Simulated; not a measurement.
Values are calculated unless marked as measured or tabulated.
All-electron atom: the radium ion Ra48+ in [Kr] 4d4 (the NIST ground configuration).

Level of theory: non-relativistic Kohn-Sham, TPSS, spin-polarised, spherical densities, point nucleus; open shells are filled with parallel spins first (spin-orbit coupling, left out, can overturn this in heavy ions); meta-GGA in the generalised Kohn-Sham scheme; relativity is left out, which matters for an element this heavy (a radial shooting solver on a logarithmic mesh with Libxc functionals).

Energy parts (eV):
| part | energy |
|---|---|
| total | -584791.63 |
| kinetic | 584729.01 |
| electron-nucleus | -1283975.90 |
| Hartree | 122851.90 |
| exchange-correlation | -8396.64 |

Orbitals (lengths in bohr, moments of r in powers of bohr; <r^-3> diverges for s and p1/2; r(max) is where P^2 peaks; r(90%) holds 90 % of the orbital's charge):
[
 {"orbital": "1s down", "occ.": "1", "eigenvalue (eV)": "-93980.25", "r(90%)": "0.0305", "r(max)": "0.01141", "<r^2>": "0.0003946", "<r^-3>": "-"},
 {"orbital": "1s up", "occ.": "1", "eigenvalue (eV)": "-93980.24", "r(90%)": "0.0305", "r(max)": "0.01141", "<r^2>": "0.0003946", "<r^-3>": "-"},
 {"orbital": "2s up", "occ.": "1", "eigenvalue (eV)": "-18086.07", "r(90%)": "0.110", "r(max)": "0.06179", "<r^2>": "0.006073", "<r^-3>": "-"},
 {"orbital": "2s down", "occ.": "1", "eigenvalue (eV)": "-18079.84", "r(90%)": "0.110", "r(max)": "0.06178", "<r^2>": "0.006073", "<r^-3>": "-"},
 {"orbital": "2p up", "occ.": "3", "eigenvalue (eV)": "-17546.50", "r(90%)": "0.0980", "r(max)": "0.04787", "<r^2>": "0.004468", "<r^-3>": "24480"},
 {"orbital": "2p down", "occ.": "3", "eigenvalue (eV)": "-17541.88", "r(90%)": "0.0980", "r(max)": "0.04786", "<r^2>": "0.004466", "<r^-3>": "24490"},
 {"orbital": "3s up", "occ.": "1", "eigenvalue (eV)": "-6164.531", "r(90%)": "0.258", "r(max)": "0.1664", "<r^2>": "0.03584", "<r^-3>": "-"},
 {"orbital": "3s down", "occ.": "1", "eigenvalue (eV)": "-6162.287", "r(90%)": "0.257", "r(max)": "0.1663", "<r^2>": "0.03578", "<r^-3>": "-"},
 {"orbital": "3p up", "occ.": "3", "eigenvalue (eV)": "-5912.490", "r(90%)": "0.250", "r(max)": "0.1560", "<r^2>": "0.03271", "<r^-3>": "5658"},
 {"orbital": "3p down", "occ.": "3", "eigenvalue (eV)": "-5909.862", "r(90%)": "0.249", "r(max)": "0.1560", "<r^2>": "0.03266", "<r^-3>": "5661"},
 {"orbital": "3d up", "occ.": "5", "eigenvalue (eV)": "-5451.342", "r(90%)": "0.224", "r(max)": "0.1218", "<r^2>": "0.02476", "<r^-3>": "1021"},
 {"orbital": "3d down", "occ.": "5", "eigenvalue (eV)": "-5446.352", "r(90%)": "0.224", "r(max)": "0.1219", "<r^2>": "0.02474", "<r^-3>": "1020"},
 {"orbital": "4s up", "occ.": "1", "eigenvalue (eV)": "-2918.283", "r(90%)": "0.491", "r(max)": "0.3451", "<r^2>": "0.1366", "<r^-3>": "-"},
 {"orbital": "4s down", "occ.": "1", "eigenvalue (eV)": "-2904.137", "r(90%)": "0.492", "r(max)": "0.3452", "<r^2>": "0.1371", "<r^-3>": "-"},
 {"orbital": "4p up", "occ.": "3", "eigenvalue (eV)": "-2803.213", "r(90%)": "0.490", "r(max)": "0.3398", "<r^2>": "0.1341", "<r^-3>": "1846"},
 {"orbital": "4p down", "occ.": "3", "eigenvalue (eV)": "-2788.813", "r(90%)": "0.491", "r(max)": "0.3399", "<r^2>": "0.1346", "<r^-3>": "1836"},
 {"orbital": "4d up", "occ.": "4", "eigenvalue (eV)": "-2599.011", "r(90%)": "0.481", "r(max)": "0.3225", "<r^2>": "0.1255", "<r^-3>": "321.3"},
 {"orbital": "4d down", "occ.": "0", "eigenvalue (eV)": "-2584.180", "r(90%)": "0.482", "r(max)": "0.3225", "<r^2>": "0.1259", "<r^-3>": "320.7"}
]

The highest occupied level is 4d up at -2599.0 eV. The spin density at the nucleus is -6.26 e/bohr^3 (1s -0.10, 2s -10.10, 3s -7.73, 4s 11.67). For comparison, the ionisation energy in NIST's Atomic Spectra Database is 2662 eV (theoretical). In exact Kohn-Sham theory the highest level is minus the ionisation energy, but local and semilocal functionals leave it too shallow, through self-interaction and a potential that decays too fast; potentials with the right tail come closer. The density falls to 0.001 e/bohr^3 at r = 0.92 bohr. The electron density at the nucleus is 4.917e+05 e/bohr^3. Summed over all electrons, <r^2> = 2.137 bohr^2, which gives a Langevin (diamagnetic) susceptibility term of -1.69 x 10^-6 cm^3/mol. Spin moment in Bohr magnetons: 4. Virial ratio -V/T = 2.00011.

Cost: the run behind this took 0.13 s of wall time on one thread (processor not recorded).
